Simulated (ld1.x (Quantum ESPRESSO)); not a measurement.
What the settings do to the RRKJ potential of Np (Z = 93)

Base potential:

ld1.x (Quantum ESPRESSO) 7.5 input, shortened:

```
&input
   title='Np', zed=93., rel=1, dft='PZ', iswitch=3,
   config='[Rn] 5f4 6d1 7s2 7p0'
 /
 &inputp
   pseudotype=2, tm=.false., rho0=0.005, lloc=1,
   nlcc=.true., new_core_ps=.true., rcore=0.85
 /
4
6S  1  0   2.00   0.00  1.50  1.50  0.0
6D  3  2   1.00   0.00  3.75  3.75  0.0
5F  4  3   4.00   0.00  1.05  1.05  0.0
6P  2  1   6.00   0.00  2.35  2.35  0.0
 &test
   configts(1)='5f4 6s2 6p6 6d1 7s2 7p0'
 /
```

Occupied shells without a wave of their own: 7s. They enter only through the test configuration that unscreens the potential, and ld1.x also counts them in the model core charge.

Cutoffs, loose and tight: the cutoffs (Ry, on a coarse ladder) from which the occupation-weighted sum of valence levels, in a spherical-Bessel basis at the reference potential, stays within 10 and 1 mRy of its value at 400 Ry. They do not see the model core or the augmentation charge, which bear on the density cutoff. Test errors are all-electron minus pseudo excitation energies from the reference, over the configurations 5f4 6s2 6p6 6d1 7s1 7p0; 5f4 6s2 6p6 6d1 7s0 7p0; 5f4 6s2 6p6 6d0 7s0 7p0; 5f4 6s2 6p6 6d1.5 7s1.5 7p0; 5f5 6s2 6p6 6d1 7s0 7p0; 5f3 6s2 6p6 6d2 7s2 7p0; 5f4 6s1 6p6 6d1 7s2 7p0 (two spin-polarised tests are not counted in the largest error). A dash means not determined; rows that change the core or the reference have their own tests.

With those shells counted twice in exchange and correlation these files are broken, and their errors move erratically; no question is asked of them.

```csv
change,outcome,"cutoff, loose","cutoff, tight",bound ghosts,largest test error (meV)
base,"generated, misses its reference levels by 0.58 eV",120 Ry,200 Ry,none,-3530
core correction Bessel-smoothed model core inside 0.96 bohr,"generated, misses its reference levels by 0.58 eV",120 Ry,200 Ry,none,-3530
wave 6p (bound): rc 2.35 bohr becomes 6p (bound): rc 2.16 bohr,"generated, misses its reference levels by 0.25 eV",120 Ry,200 Ry,none,-2012
wave 6s (bound): rc 1.50 bohr becomes 6s (bound): rc 1.66 bohr,"generated, misses its reference levels by 0.61 eV",120 Ry,200 Ry,none,-3638
wave 6d (bound): rc 3.75 bohr becomes 6d (bound): rc 2.66 bohr,"generated, misses its reference levels by 0.58 eV",120 Ry,200 Ry,none,-3550
reference 5f4 6s2 6p6 6d2 7s1 7p0,"generated, misses its reference levels by 0.53 eV",120 Ry,200 Ry,none,-2399 over the solved tests; 2 of 9 tests not solved or not reliable
wave 5f (bound): rc 1.05 bohr becomes 5f (bound): rc 0.72 bohr,"generated, misses its reference levels by 0.58 eV",over 300 Ry,over 300 Ry,none,-3528
```

Run times: 7 timed runs behind this needed 3 to 6.6 s of wall time each (median 3.1 s), on one thread (processor not recorded).
